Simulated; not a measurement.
A geometry optimisation was started from the structure below. C2H6Cl2Si (intended: SMILES ClC[SiH2]CCl), torsions set: Cl1-C2-Si3-C4 = 0 deg, C2-Si3-C4-Cl5 = -60 deg.

```xyz
11

Cl    -1.4014    -1.2423     1.2566
C     -1.3017    -0.7629    -0.4530
Si     0.2289     0.2711    -0.7444
C      1.1961     0.4934     0.8405
Cl     0.1929     1.3086     2.0619
H     -2.1990    -0.1654    -0.7144
H     -1.2645    -1.6683    -1.0929
H      1.0836    -0.4317    -1.7122
H     -0.1430     1.5814    -1.2988
H      2.0923     1.1141     0.6351
H      1.5159    -0.4981     1.2215
```
Charge 0, spin multiplicity 1.

**Question.** Describe the outcome of relaxing it with PBE0/def2-TZVP, restricted.

**Answer.** After 14 energy evaluations the energy has fallen by 7.99 kcal/mol and the intended bonds are there. The end point (C2): minimum. The set torsions now read -62, -62°.

Final geometry:
```xyz
11

Cl    -1.0269    -2.2133     0.5304
C     -1.3234    -0.7193    -0.4051
Si     0.3120     0.1427    -0.7548
C      1.1330     0.6321     0.8657
Cl     0.0861     1.7827     1.7462
H     -1.9890    -0.0893     0.1855
H     -1.8378    -1.0036    -1.3233
H      1.2070    -0.7844    -1.4960
H      0.0580     1.3632    -1.5648
H      2.0940     1.1209     0.7035
H      1.2873    -0.2319     1.5126
```

Bonds are judged by distance (1.2 times the sum of covalent radii, 1.32 for bridging hydrogen, 1.5 where pieces are held stiffly; atoms across a flat four-ring of two O, N, S or halogen bridges, and doubly bridged s-block atoms, are not joined).
